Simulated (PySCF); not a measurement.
Method: PySCF 2.14.0 with B3LYP-D3(BJ)/def2-TZVP // PBE-D3(BJ)/def2-SVP. All species are isolated molecules in the gas phase. B3LYP has the VWN-RPA correlation part, as in Gaussian. 

Reference species: [Ti(CH3)4] (neutral, multiplicity 1).

```yaml
HOMO: -7.28 eV
charge on the central atom (Mulliken): 1.25 e
```

Changed species: [Ti(CH3)3(H)] (1 of 4 CH3 replaced by H; the reference has 0 of 4 CH3 replaced by H).

**Question.** Predict the effect on the HOMO and charge on the central atom (Mulliken).

**Answer.** the HOMO decreases by 0.20 eV, to -7.48 eV; the charge on the central atom (Mulliken) decreases by 0.22 e, to 1.03 e.
